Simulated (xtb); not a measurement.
Input for xtb:
```
$ xtb mol.xyz --gfn 1 --opt --json

# file mol.xyz
2

Ge    -0.11279899     0.18843442    -0.78271462
S      0.09249729     0.10250564     1.33804572
```

Problem. What does this run give for the total energy at the end of the optimisation, HOMO-LUMO gap?

Solution. 
```yaml
total_energy_at_the_end_of_the_optimisation: -10.736127 Ry
HOMO-LUMO gap: 2.83 eV
```
